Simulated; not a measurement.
Isolated molecules relaxed with PBE0-D4/def2-TZVP; ΔE leaves out vibrations. CBS: MP2 limit from def2 TZ/QZ plus the TZ coupled-cluster correction, frozen cores. Functionals use def2-TZVPP. B3LYP here is the variant with VWN-RPA as its local correlation; programs differ in this. One conformer a species, not always the lowest.

Reaction (cleavage of the B–Al bond): `[BH2][AlH][CH2][SiH3]` + `OC[SiH2]Cl` → `BOC[SiH2]Cl` + `[AlH2][CH2][SiH3]`

`[BH2][AlH][CH2][SiH3]`:

Z-matrix (Å, degrees):
```
C
Al 1 1.959
Si 1 1.865 2 113.2
H 1 1.096 2 110.5 3 -120.9
H 1 1.096 2 109.1 3 120.4
B 2 2.119 1 121.6 3 87.8
H 2 1.596 1 117.6 3 -91.0
H 3 1.490 1 110.5 2 56.0
H 3 1.489 1 112.9 2 176.8
H 3 1.490 1 110.2 2 -62.5
H 6 1.201 2 122.8 1 -88.7
H 6 1.201 2 123.1 1 91.6
```

`OC[SiH2]Cl`:

Cartesian coordinates in Å:
```
O 1.438 -0.993 0.020
C 0.859 0.293 0.143
Si -0.961 0.299 -0.337
Cl -1.856 -1.177 0.800
H 0.910 -1.613 0.533
H 1.408 0.955 -0.535
H 0.985 0.706 1.155
H -1.618 1.591 -0.020
H -1.164 -0.060 -1.760
```

`BOC[SiH2]Cl`:

Z-matrix (Å, degrees):
```
C
O 1 1.424
Si 1 1.885 2 108.5
H 1 1.094 2 108.4 3 -119.8
H 1 1.096 2 111.0 3 121.8
B 2 1.343 1 122.2 3 -113.0
Cl 3 2.056 1 107.9 2 -179.0
H 3 1.482 1 109.9 2 62.5
H 3 1.480 1 111.0 2 -60.1
H 6 1.202 2 120.1 1 -1.4
H 6 1.195 2 116.6 1 178.7
```

`[AlH2][CH2][SiH3]`:

Z-matrix (Å, degrees):
```
C
Si 1 1.866
Al 1 1.948 2 113.8
H 1 1.096 2 107.7 3 121.8
H 1 1.096 2 107.7 3 -121.7
H 2 1.489 1 112.7 3 180.0
H 2 1.490 1 110.3 3 59.2
H 2 1.490 1 110.3 3 -59.3
H 3 1.587 1 119.9 2 89.7
H 3 1.587 1 119.9 2 -89.6
```

```tsv
level	ΔE (kcal/mol)	difference from CCSD(T)/CBS
PBE-D4	-40.9	1.6
r2SCAN-D4	-42.7	-0.2
PBE0-D4	-41.0	1.5
ωB97M-V	-43.7	-1.2
B2PLYP	-44.5	-2.0
PBE	-40.8	1.7
r2SCAN	-42.7	-0.2
B3LYP	-43.9	-1.4
HF/def2-TZVPP	-44.5	-2.0
MP2/def2-TZVPP	-44.8	-2.3
CCSD/def2-TZVPP	-42.8	-0.3
CCSD(T)/def2-TZVPP	-43.1	-0.6
HF/def2-QZVPP	-44.7	-2.2
MP2/def2-QZVPP	-44.6	-2.1
SCS-MP2/def2-QZVPP	-44.5	-2.0
HF/CBS(def2)	-44.7	-2.2
CCSD(T)/CBS	-42.5	0
```

Largest T1 diagnostic among the species: 0.013.

CCSD(T)/CBS has its own doubt, a few kJ/mol and more with outer-core shells, so smaller differences from it don't rank the levels.

Wall times of runs on species here (9 to 12 atoms): PBE-D4/def2-TZVPP single point (4 runs), 1.6 to 3.9 s each on 2 to 4 threads; r2SCAN-D4/def2-TZVPP single point (4 runs), 2.6 to 7.5 s each on 2 to 4 threads; B97M-V/def2-TZVPP single point (3 runs), 4.6 to 15 s each on 2 threads; MP2/def2-QZVPP single point (4 runs), 12 to 33 s each on 2 to 4 threads; PBE0-D4/def2-TZVP relaxation (4 runs), 10 to 38 s each on 2 to 4 threads; PBE0-D4/def2-TZVP vibrational analysis (3 runs), 61 s to 3.5 min each on 2 threads. They ran on various Arm Neoverse and Intel Xeon processors. The hosts were shared with other jobs. The program was a development build.
